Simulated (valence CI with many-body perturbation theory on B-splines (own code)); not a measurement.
Questions on Rn XLVIII

Level of theory: relativistic CI+MBPT: three valence electrons over a frozen Dirac-Fock core [Kr], a basis of 9 s, 9 p, 10 d, 8 f, 5 g, 3 h, 1 i functions for each j, with the one-electron correlation potential Σ1 (screened to all orders), the two-electron term Σ2, the three-electron term Σ3, Breit, model QED; selected single and double excitations, second order for the rest (own B-spline code, finite nucleus).

The last digits are not significant, and no measured levels were compared; by estimate large intervals hold to a few tenths of a per cent, small ones and those within an open d or f shell to about a per cent. Only levels of the ground parity were solved; by the run's estimate the other parity begins above the list, which can be wrong where configurations are misplaced.

Levels are named by their leading jj configuration (3d3/2^4 stands for four electrons in 3d with j = 3/2), which in mixed levels can hold well under half, so a name can repeat and another be missing.

Rates and lifetimes use the calculated energies. Strong lines usually hold to 10 to 20 %, long lifetimes can be off by a factor of two.

Problem. What is the ground level?

Solution. (4d3/2^3) J=3/2, composition 42 % 4d3 4F + 40 % 4d3 2D + 12 % 4d3 2P, g = 0.735.

Problem. How well does LS coupling describe the low levels?

Solution. Among the lowest 19 levels the leading LS term, summed over configurations, holds 57 % on average. For single configurations the figures are 57 % in LS and 99 % in jj coupling. Terms mix most in the J = 3/2 level at 321610 cm⁻¹, where the leading one holds 38 %.

Problem. What is the ionisation energy?

Solution. 2536.1 eV; NIST lists 2535 ± 4 eV (theoretical).

Problem. Name the longest-lived excited levels whose lifetime is computed, and their main decay.

Solution. (4d3/2^2 4d5/2) J=9/2 at 341130 cm⁻¹ lives 4460 s, mostly by E2 to (4d3/2^2 4d5/2) J=5/2.

Run time: the run behind this took 66 s (wall time) on one thread of Arm Neoverse V1. The host was shared, so the time is rough.
